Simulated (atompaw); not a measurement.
gallium: PAW (atompaw) pseudisation with LDA (PW92), scalar-relativistic reference atom.

The input file (atompaw 4.2.0.5):

```
Ga 31
LDA-PW scalarrelativistic loggrid 1500 logderivrange -4 5 226
4 4 3 0 0 0
4 1 0
0 0 0
c
c
c
v
c
c
v
v
2
2.65 2.05 2.35 2.50
y
-0.2
n
y
1.75
n
y
-0.95
n
custom polynom vanderbiltortho sinc
bessel
2.65
2.65
2.65
2.65
1.25
1.25
PWSCFOUT
UPFDX 0.0125d0 UPFXMIN -7.d0 UPFZMESH 31.d0
END
```

Command:

```bash
atompaw < Ga.input > Ga.log
```

Resulting log (summary file):

```
Completed calculations for Ga (AE)

 Exchange-correlation type: LDA, Perdew-Wang correlation

 Radial integration grid is logarithmic
 r0 =   2.7104631E-04 h =   8.4024356E-03   n =      1500 rmax =   8.0000000E+01

 Scalar relativistic calculation

 AEatom converged in  34 iterations
   nz     =  31.00
   delta  =       8.271501220140E-17

 All Electron Orbital energies:
  n  l      occupancy      energy
  1  0      2.0000000E+00 -7.5109082E+02
  2  0      2.0000000E+00 -9.3226463E+01
  3  0      2.0000000E+00 -1.1451419E+01
  4  0      2.0000000E+00 -1.2240165E+00
  2  1      6.0000000E+00 -8.1331388E+01
  3  1      6.0000000E+00 -7.8666548E+00
  4  1      0.0000000E+00 -6.8346902E-01
  3  2      1.0000000E+01 -2.0400958E+00

 Total energy
   Total                    :    -3881.81156970612938

 ---
 Completed calculations for Ga (SC)

 Exchange-correlation type: LDA, Perdew-Wang correlation

 Radial integration grid is logarithmic
 r0 =   2.7104631E-04 h =   8.4024356E-03   n =      1500 rmax =   8.0000000E+01

 Scalar relativistic calculation

 SCatom converged in   2 iterations
   nz     =  31.00
   delta  =       1.089706061991E-17

 Valence Electron Orbital energies:
  n  l      occupancy      energy
   4  0      2.0000000E+00 -1.2240165E+00
   4  1      0.0000000E+00 -6.8346902E-01
   3  2      1.0000000E+01 -2.0400958E+00

 Total energy
   Total                    :    -3881.81156971087285
   Valence                  :     -271.68154514948719

 PAW parameters:
       lmax =            2
         rc =    2.6616381900736852
        irc =         1095
   rc_shape =    2.0512225700326021
    rc_vloc =    2.3662229315397938
    rc_core =    2.5095879492283388
   Vloc: truncated form - Vps(r)=A.sin(qr)/r for r<rc
   Projector type: polynomial pseudization + Vanderbilt ortho.
   Sinc^2 compensation charge shape zeroed at   2.0512E+00

 Number of basis functions     6
 No.   n  nodes  l      Energy         Cp coeff         Occ
  1    4    3    0   -0.1224016E+01  0.2912961E+03  0.2000000E+01
  2  999    4    0   -0.2000000E+00  0.6694723E+00  0.0000000E+00
  3    4    2    1   -0.6834690E+00  0.2039827E+04  0.0000000E+00
  4  999    3    1    0.1750000E+01  0.1113577E+02  0.0000000E+00
  5    3    0    2   -0.2040096E+01 -0.2317933E+01  0.1000000E+02
  6  999    1    2   -0.9500000E+00 -0.1770033E+02  0.0000000E+00

 Eigenvalues of overlap operator (in the basis of projectors):
    1        2.88329632E-03
    2        3.18052981E-01
    3        2.95441865E+00
    4        1.47796939E+01
    5        9.30132851E+01
    6        1.65324580E+02

 Orbital leakage outside PAW augmentation regions
   orb  is_core?  %out_of_sphere
   1 0    T           0.00
   2 0    T           0.00
   3 0    T           0.00
   4 0    F          25.38
   2 1    T           0.00
   3 1    T           0.00
   4 1    F          49.64
   3 2    F           0.41

 Summary of PAW energies
   Total valence energy     :   -271.68154730594262
   Smooth energy            :     62.12646453792736
   One center               :   -333.80801184386996
   Smooth kinetic           :     52.64533414186963
   Vloc energy              :     13.09627067168816
   Smooth exch-corr         :     -7.75941266008958
   One-center xc            :   -137.07132714318914
```

The run took about 3.9 s on one core of a shared server CPU.
